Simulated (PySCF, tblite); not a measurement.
Isomers of C3H10OSi4. Calculated harmonic vibrations of the isolated species, GFN2-xTB (tblite), most abundant isotopes, no scaling. Errors from tens to a few hundred cm⁻¹ against measured bands are possible. Modes of hydrogen on silicon can be 10 to 20 % off. One conformer each.

Electronic energies: PBE0/pcSseg-1 single points on the GFN2-xTB geometries (PySCF, gas phase).

| SMILES | electronic energy, lowest = 0 (kJ/mol) |
| --- | --- |
| O=CC#C[Si@H]([SiH3])[SiH2][SiH3] | 219.5 |
| C#C[Si@@]1(C)[SiH2][SiH2][Si@@H]1O | 33.5 |
| C#C[Si@@H]1[SiH2][SiH2][Si@@H]1OC | 118.7 |
| C#C[Si@@H]1[SiH2][SiH2]C[Si@H]1O | 0.0 |
| CC#C[Si@H]1[SiH2][Si@@H](O)[SiH2]1 | 39.3 |
| C#C[Si@@]1(C)[SiH2][SiH2][Si@H]1O | 34.9 |
| C#C[Si@H]1[SiH2][Si@H](OC)[SiH2]1 | 119.0 |

Problem. How do GFN2-xTB zero-point energies change the relative energies?

Solution. 
```json
{"SMILES": "C#C[Si@@H]1[SiH2][SiH2]C[Si@H]1O", "ZPE (kJ/mol)": "284.8", "of it from modes above 1550 cm⁻¹": "167.8", "electronic (kJ/mol)": "0.0", "with ZPE, lowest = 0 (kJ/mol)": "0.0", "lowest mode (cm⁻¹)": "26", "rings": "1"}
{"SMILES": "C#C[Si@@]1(C)[SiH2][SiH2][Si@@H]1O", "ZPE (kJ/mol)": "288.1", "of it from modes above 1550 cm⁻¹": "173.5", "electronic (kJ/mol)": "33.5", "with ZPE, lowest = 0 (kJ/mol)": "36.7", "lowest mode (cm⁻¹)": "37", "rings": "1"}
{"SMILES": "C#C[Si@@]1(C)[SiH2][SiH2][Si@H]1O", "ZPE (kJ/mol)": "289.0", "of it from modes above 1550 cm⁻¹": "174.5", "electronic (kJ/mol)": "34.9", "with ZPE, lowest = 0 (kJ/mol)": "39.1", "lowest mode (cm⁻¹)": "34", "rings": "1"}
{"SMILES": "CC#C[Si@H]1[SiH2][Si@@H](O)[SiH2]1", "ZPE (kJ/mol)": "285.1", "of it from modes above 1550 cm⁻¹": "167.1", "electronic (kJ/mol)": "39.3", "with ZPE, lowest = 0 (kJ/mol)": "39.6", "lowest mode (cm⁻¹)": "14", "rings": "1"}
{"SMILES": "C#C[Si@@H]1[SiH2][SiH2][Si@@H]1OC", "ZPE (kJ/mol)": "285.0", "of it from modes above 1550 cm⁻¹": "162.8", "electronic (kJ/mol)": "118.7", "with ZPE, lowest = 0 (kJ/mol)": "118.8", "lowest mode (cm⁻¹)": "35", "rings": "1"}
{"SMILES": "C#C[Si@H]1[SiH2][Si@H](OC)[SiH2]1", "ZPE (kJ/mol)": "284.5", "of it from modes above 1550 cm⁻¹": "162.7", "electronic (kJ/mol)": "119.0", "with ZPE, lowest = 0 (kJ/mol)": "118.6", "lowest mode (cm⁻¹)": "28", "rings": "1"}
{"SMILES": "O=CC#C[Si@H]([SiH3])[SiH2][SiH3]", "ZPE (kJ/mol)": "260.8", "of it from modes above 1550 cm⁻¹": "158.8", "electronic (kJ/mol)": "219.5", "with ZPE, lowest = 0 (kJ/mol)": "195.5", "lowest mode (cm⁻¹)": "13i", "rings": "0"}
```

The zero-point energies span 28.2 kJ/mol, from `O=CC#C[Si@H]([SiH3])[SiH2][SiH3]` to `C#C[Si@@]1(C)[SiH2][SiH2][Si@H]1O`. Slightly imaginary modes are left out of the zero-point energy: `O=CC#C[Si@H]([SiH3])[SiH2][SiH3]` 12.5i cm⁻¹. The lowest isomer stays, but the order above it changes.

Problem. And how do the electronic energies of GFN2-xTB itself compare?

Solution. `C#C[Si@@H]1[SiH2][SiH2]C[Si@H]1O` 0.0; `C#C[Si@@]1(C)[SiH2][SiH2][Si@@H]1O` 66.8; `C#C[Si@@]1(C)[SiH2][SiH2][Si@H]1O` 65.8; `CC#C[Si@H]1[SiH2][Si@@H](O)[SiH2]1` 17.2; `C#C[Si@@H]1[SiH2][SiH2][Si@@H]1OC` 60.3; `C#C[Si@H]1[SiH2][Si@H](OC)[SiH2]1` 62.6; `O=CC#C[Si@H]([SiH3])[SiH2][SiH3]` 138.0 kJ/mol, lowest = 0. Against the energies above, taken from the same isomer `C#C[Si@@H]1[SiH2][SiH2]C[Si@H]1O`, the largest difference is 81.5 kJ/mol.

Problem. What do entropy and thermal enthalpy add at 298.15 K and 1 bar (rigid rotor, harmonic oscillator, one conformer each)?

Solution. 
| SMILES | point group | symmetry number | S (J/(mol K)) | H − H(0) (kJ/mol) | ZPE + H − H(0) − TS (kJ/mol) |
| --- | --- | --- | --- | --- | --- |
| C#C[Si@@H]1[SiH2][SiH2]C[Si@H]1O | C1 | 1 | 484.1 | 38.62 | 179.1 |
| C#C[Si@@]1(C)[SiH2][SiH2][Si@@H]1O | C1 | 1 | 505.2 | 41.73 | 179.2 |
| C#C[Si@@]1(C)[SiH2][SiH2][Si@H]1O | C1 | 1 | 507.3 | 41.86 | 179.6 |
| C#C[Si@@H]1[SiH2][SiH2][Si@@H]1OC | C1 | 1 | 497.1 | 40.43 | 177.2 |
| C#C[Si@H]1[SiH2][Si@H](OC)[SiH2]1 | C1 | 1 | 502.0 | 40.66 | 175.5 |

Not tabulated: `CC#C[Si@H]1[SiH2][Si@@H](O)[SiH2]1` (lowest mode only 14 cm⁻¹); `O=CC#C[Si@H]([SiH3])[SiH2][SiH3]` (lowest mode only 12i cm⁻¹).

Wall times with 18 atoms in the input: PBE0/pcSseg-1 NMR shielding in PySCF (7 runs), 42 s to 2.6 min each. They ran on one thread of Intel Xeon Platinum 8488C or Intel Xeon at 2.5 GHz. The hosts were shared with other jobs.
